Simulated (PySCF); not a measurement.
PySCF was given this input:
```python
from pyscf import gto, scf, dft

mol = gto.Mole()
mol.atom = '''
    C    -0.00613316    1.08295583    0.05853653
    C     0.00685792   -1.08220991    0.07093756
    C    -1.08294605   -0.00683358   -0.05863980
    C     1.08222129    0.00608767   -0.07083428
    H    -0.01505399    1.84231484   -0.72076860
    H    -0.00362364    1.57729882    1.02791527
    H     0.00710304   -1.85049784   -0.69961794
    H     0.01523239   -1.56535126    1.04591487
    H    -1.84243222   -0.00692746    0.72059245
    H    -1.57713057   -0.01535111   -1.02806518
    H     1.85038317    0.01511046    0.69979409
    H     1.56552182    0.00340356   -1.04576496
'''
mol.basis = '6-31g'
mol.verbose = 4
mol.build()

mf = dft.RKS(mol)
mf.xc = 'r2scan'
mf = mf.density_fit(auxbasis='def2-universal-jkfit')
mf.kernel()
```

Problem. What is the computed HOMO energy (DF-R2SCAN/6-31G in PySCF)?

Solution. -7.27 eV

Problem. Predict the HOMO-LUMO gap from DF-R2SCAN/6-31G.

Solution. 9.73 eV

Problem. Predict the dipole moment from DF-R2SCAN/6-31G.

Solution. 0.00 D

Problem. Give the number of basis functions at the level DF-R2SCAN/6-31G.

Solution. 52

Problem. What Mulliken (on the basis functions themselves) charges in atom order does DF-R2SCAN/6-31G give?

Solution. C1 -0.33, C2 -0.33, C3 -0.33, C4 -0.33, H5 0.16, H6 0.16, H7 0.16, H8 0.16, H9 0.16, H10 0.16, H11 0.16, H12 0.16

Problem. Give the total energy at the level DF-R2SCAN/6-31G.

Solution. -157.0606 Eh

Problem. Roughly what does it cost on one core?

Solution. very roughly 12 core-seconds.
